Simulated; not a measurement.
## Molecular dynamics of BH7O4

The input (input.yaml):

```yaml
crystal:
  periodic: [false, false, false]
  atoms:
    - { symbol: B, position_ang: [-0.590526, 0.208908, -0.502877] }
    - { symbol: H, position_ang: [0.758541, -0.041943, -0.920269] }
    - { symbol: O, position_ang: [-1.39956, -0.870906, -0.916883] }
    - { symbol: O, position_ang: [-0.950849, 1.484342, -0.987166] }
    - { symbol: H, position_ang: [0.702398, -0.463778, 1.210168] }
    - { symbol: O, position_ang: [-0.42346, 0.12879, 1.035353] }
    - { symbol: H, position_ang: [1.39458, -0.515239, -0.171915] }
    - { symbol: O, position_ang: [1.744848, -0.885364, 0.894091] }
    - { symbol: H, position_ang: [-1.93384, -0.610442, -1.688554] }
    - { symbol: H, position_ang: [-0.528886, 2.19457, -0.472788] }
    - { symbol: H, position_ang: [-1.175048, -0.416173, 1.348125] }
    - { symbol: H, position_ang: [2.401803, -0.212868, 1.172613] }
basis:
  gaussian: { orbitals: def2-SVP }
hamiltonian:
  xc: blyp
  dispersion: d4
md:
  timestep: 0.5
  n_steps: 200
  ensemble: nve
  temperature: 300.0
  initial_velocities: maxwell_boltzmann
  seed: 8394
```

Run as:

```bash
$ dft run input.yaml --threads 2 --pin off --max-ram 3072MiB --backend cpu --events-out ev --progress --plain --runs-dir out
```

It starts at the highest image of a converged band. Of that band: Neighbouring images differ by up to 1.3 eV, so the band resolves the path poorly. A vibrational analysis at the climbing image gives one clearly imaginary mode, 1272i cm⁻¹: a first-order saddle point.

Output, in part (step lines, the closing report, with atoms numbered from 0):

```
md step     0: t =     0.00 fs  T =   300.0 K  F+E_penalty+E_count = -8972.01419891 eV  E_kin = 0.387780 eV  conserved = -8971.62641892 eV  (28 SCF iters)
[... lines left out ...]
Total energy: -8972.19934312 eV, -329.7222442847 hartree
Atom 0 at    -0.700245     0.483300    -1.106454 Å, force     1.797274    -1.262248     0.034708 eV/Å
Atom 1 at     0.589852     0.456059    -1.015187 Å, force    -1.142565     0.080320     0.025017 eV/Å
Atom 2 at    -1.424090    -0.686893    -1.133747 Å, force     1.117432    -1.336657     0.060741 eV/Å
Atom 3 at    -1.402225     1.578394    -1.384757 Å, force    -0.658278     1.888317     0.153142 eV/Å
Atom 4 at     0.150439    -0.624408     1.633980 Å, force     0.061462     0.310185     0.058191 eV/Å
Atom 5 at    -0.396542     0.182116     1.805063 Å, force     0.210472    -0.287596    -0.114572 eV/Å
Atom 6 at     1.999071    -1.534841     0.161153 Å, force     0.116782     0.292602    -0.007730 eV/Å
Atom 7 at     2.237408    -1.325582     1.086695 Å, force    -0.290054    -0.075240     0.208869 eV/Å
Atom 8 at    -0.789841    -1.467581    -1.126750 Å, force    -0.985336     1.001713     0.053263 eV/Å
Atom 9 at    -0.974671     2.439647    -1.186654 Å, force    -0.033935    -0.489292    -0.179140 eV/Å
Atom 10 at    -1.298079    -0.186129     1.870489 Å, force    -0.098965    -0.002333    -0.065670 eV/Å
Atom 11 at     2.427863    -0.363937     1.092010 Å, force    -0.094289    -0.119772    -0.226819 eV/Å
Dipole moment:     0.307547    -0.052819    -0.155178 e Å
```

The steps, from the saved trajectory:

```csv
time (fs),T (K),potential energy less start (eV),conserved less start (meV/atom)
0.0,300,0.000,0.00
3.0,230,0.092,0.09
6.0,184,0.151,0.07
9.0,172,0.165,0.03
12.0,151,0.194,0.10
15.0,184,0.151,0.06
18.0,231,0.089,0.00
21.0,213,0.114,0.10
24.0,298,0.003,0.04
27.0,352,-0.067,0.00
30.0,307,-0.008,0.10
33.0,367,-0.086,0.05
36.0,382,-0.106,0.01
39.0,386,-0.110,0.07
42.0,418,-0.151,0.06
45.0,405,-0.135,0.03
48.0,449,-0.191,0.06
51.0,452,-0.195,0.08
54.0,491,-0.248,-0.02
57.0,457,-0.203,0.08
60.0,446,-0.187,0.09
63.0,502,-0.261,-0.02
66.0,436,-0.175,0.11
69.0,488,-0.243,0.03
72.0,459,-0.205,0.02
75.0,422,-0.156,0.10
78.0,472,-0.222,0.04
81.0,464,-0.211,0.06
84.0,516,-0.279,0.03
87.0,473,-0.223,0.10
90.0,502,-0.261,0.02
93.0,482,-0.235,0.05
96.0,472,-0.222,0.08
99.0,488,-0.242,0.01
```

All steps were run. The conserved energy stayed within 0.13 meV per atom of its start (net change 0.072 meV per atom), so the integration is sound. The system heated up, since it started high on the potential surface and ran downhill. A run of 0.1 ps of so small a system gives no equilibrium averages. The orbitals stay closed-shell, which can raise the energy where a bond breaks towards radicals; this wasn't checked here.

The step under study would form B1–O6, H5–O8, H2–H7 and break B1–H2, H5–O6, H7–O8. These pairs go: B1–O6 1.55 → 2.94 Å, H5–O8 1.17 → 2.27 Å, H2–H7 1.09 → 2.71 Å, B1–H2 1.43 → 1.29 Å, H5–O6 1.28 → 0.99 Å, H7–O8 1.18 → 0.98 Å. In the last frame they stand as before the step (other bonds may differ from the relaxed reactants and products). It ends as BH3O2 + H2O + H2O. Pairs count as bonded within 1.25 times the sum of covalent radii (0.12 Å more for H–H).

Last frame:

```xyz
12
Properties=species:S:1:pos:R:3
B -0.700 0.483 -1.107
H 0.590 0.456 -1.015
O -1.424 -0.687 -1.134
O -1.402 1.578 -1.385
H 0.150 -0.624 1.634
O -0.397 0.182 1.805
H 1.999 -1.535 0.161
O 2.237 -1.326 1.087
H -0.790 -1.468 -1.127
H -0.975 2.440 -1.187
H -1.298 -0.186 1.871
H 2.428 -0.364 1.092
```

Time of the run: 4.6 min on 2 threads of Arm Neoverse V2, with other jobs on the host, peak memory 0.13 GiB.
